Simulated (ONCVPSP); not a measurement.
## Varying the ONCV potential for U

Base potential:

- Element: uranium
- Generator: ONCVPSP 4.0.1
- Type: optimised norm-conserving Vanderbilt (ONCV)
- Functional: LDA (Perdew-Wang 92)
- Relativity: scalar-relativistic
- Frozen core: [Xe] 4f14 5d10
- Valence charge: 14
- Reference configuration: 5f3 6s2 6p6 6d1.5 7s1.5
- Partial waves: 6s+7s: rc 2.75 bohr, ncon 4, nbas 7, qcut 4.4 1/bohr, 3 projectors, debl 3.5 Ha; 6p: rc 2.70 bohr, ncon 4, nbas 8, qcut 4.5 1/bohr, 1 projector; 6d: rc 4.00 bohr, ncon 4, nbas 9, qcut 4.6 1/bohr, 2 projectors, debl 3.3 Ha; 5f: rc 1.55 bohr, ncon 4, nbas 8, qcut 10.4 1/bohr, local
- Local potential: the f channel
- Core correction: Teter function, fcfact 1.75, rcfact 1.3

Cutoffs, loose and tight: the cutoffs (Ha) at which the residual kinetic energy of the hardest occupied pseudo-wave falls to 1 and 0.1 mHa per electron. They do not see the model core or the augmentation charge, which bear on the density cutoff. Test errors are all-electron minus pseudo excitation energies from the reference, over the configurations 5f3 6s2 6p6 6d1 7s2; 5f3 6s2 6p6 6d1 7s1; 5f3 6s2 6p6 6d1 7s0; 5f3 6s2 6p5 6d1 7s2. A dash means not determined; rows that change the core or the reference have their own tests.

A true bound ghost makes a file unfit for plane-wave use even where its test errors are small: the radial tests pick states by their node count and pass the ghost by.

| change | outcome | cutoff, loose | cutoff, tight | bound ghosts | GHOST(+) flags above zero | largest test error (meV) |
| --- | --- | --- | --- | --- | --- | --- |
| base | generated | 43 Ha | 48 Ha | s, p | d | -54 |
| core correction Teter function, fcfact 1.75, rcfact 1.16 | generated | 43 Ha | 48 Ha | s, p | d | -52 |
| all radii but the core radius scaled by about 1.22 (s 3.36, p 3.30, d 4.90, f 1.90 bohr) | generated | 37 Ha | 42 Ha | s, p | d | -152 |
| p: qcut 5.8 | generated | 43 Ha | 48 Ha | s, p | d | -48 |
| d: rc 4.58 | generated | 43 Ha | 48 Ha | s, p | d | +26 |
| f: qcut 15.4 | generated | 70 Ha | 84 Ha | s, p | s, d | -48 |
| d: ncon 3, nbas 8 | generated | 43 Ha | 48 Ha | s, p | d | -55 |
| core correction Teter function, fcfact 5.25, rcfact 1.7 | generated | 43 Ha | 48 Ha | s, p | d | -95 |
| fully relativistic | failed: oncvpsp_r: lschvkbb convergence ERROR, n= 4 l= 3 | – | – | – | – | – |
| s: debl 2.3 | generated | 43 Ha | 48 Ha | s, p | d | -53 |
| f: nproj 1; local potential polynomial inside 1.50 bohr (lpopt 5, dvloc0 3 Ha) | generated | 43 Ha | 48 Ha | none | s | -44 |

Run times: 11 timed runs behind this (1 unconverged or failed) lasted 4.1 to 8.3 s of wall time each (median 8 s), on one thread (processor not recorded).
